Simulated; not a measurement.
Values are calculated unless marked as measured or tabulated.
V2+, 21 electrons, occupied as [Ar] 3d3. Level of theory: non-relativistic Kohn-Sham, TPSS, spin-unpolarised, spherical densities, point nucleus; meta-GGA in the generalised Kohn-Sham scheme (a radial shooting solver on a logarithmic mesh with Libxc functionals).

Unscreened Slater integrals over Kohn-Sham orbitals (hartree). Empty in this configuration: 4s.

integral      value
F0(3d,3d)   0.70653
F2(3d,3d)   0.32389
F4(3d,3d)   0.20092
F0(3d,3p)   0.78451
F2(3d,3p)   0.36779
G1(3d,3p)   0.45834
G3(3d,3p)   0.27558
F0(3d,3s)   0.80464
G2(3d,3s)   0.34573
F0(3d,2p)   0.99800
F2(3d,2p)   0.16929
G1(3d,2p)   0.11764
G3(3d,2p)  0.066590
F0(3d,4s)   0.38894
G2(3d,4s)  0.058098
F0(3p,3p)   0.88802
F2(3p,3p)   0.44578
F0(3p,3s)   0.91389
G1(3p,3s)   0.60768
F0(3p,2p)    1.2078
F2(3p,2p)   0.23200
G0(3p,2p)  0.090141
G2(3p,2p)  0.093651
F0(3p,4s)   0.40122
G1(3p,4s)  0.027951
F0(3s,3s)   0.94236
F0(3s,2p)    1.2536
G1(3s,2p)   0.10013
F0(3s,4s)   0.40359
G0(3s,4s)  0.019709
F0(2p,2p)    3.3234
F2(2p,2p)    1.5623
F0(2p,4s)   0.43370
G1(2p,4s)  0.010174
F0(4s,4s)   0.31519

Derived for the open shells (J is the average intra-shell exchange parameter used in DFT+U). 3d: Racah B = F2/49 - 5 F4/441 = 0.004332 hartree, C = 35 F4/441 = 0.01595 hartree, C/B = 3.68, F4/F2 = 0.620, J = (F2 + F4)/14 = 0.03749 hartree.

The calculation behind this needed 0.09 s of wall time on one thread (processor not recorded).
